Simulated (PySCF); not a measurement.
SiAt⁺: from constants to spectrum

RHF-CCSD(T) constants of SiAt⁺, ¹Σ⁺ (singlet), closed shell (basis Si def2-SVPD, At def2-SVPD with ECP60; scalar-relativistic core potentials; PySCF 2.14; masses 27.9769 and 209.9871 u):

```
ωe              : 399.4 cm⁻¹
ωexe            : 1.11 cm⁻¹
Be              : 0.11438 cm⁻¹
αe              : 0.000432 cm⁻¹
D (centrifugal) : 3.75e-08 cm⁻¹
```

(1) Give the band origin of the fundamental and the first lines of its P and R branches.

(2) Near which J would the R branch turn back, without centrifugal distortion?

Correlated steps freeze 9 core orbitals. Spin–orbit coupling is left out, which matters for elements this heavy, above all for dissociation energies. The CCSD T1 diagnostic is raised, a sign that a single reference may not be enough here.

Answers

(1) ν0 = ωe − 2ωexe = 397.2 cm⁻¹, B0 = 0.11416, B1 = 0.11373 cm⁻¹.

| J″ | P(J″) − ν0 | R(J″) − ν0 |
| --- | --- | --- |
| 0 |  | 0.227 |
| 1 | -0.228 | 0.454 |
| 2 | -0.458 | 0.680 |
| 3 | -0.688 | 0.905 |
| 4 | -0.918 | 1.129 |
| 5 | -1.150 | 1.352 |
| 6 | -1.383 | 1.574 |

(2) At J ≈ (B0 + B1)/(2(B0 − B1)) − 1 ≈ 260.
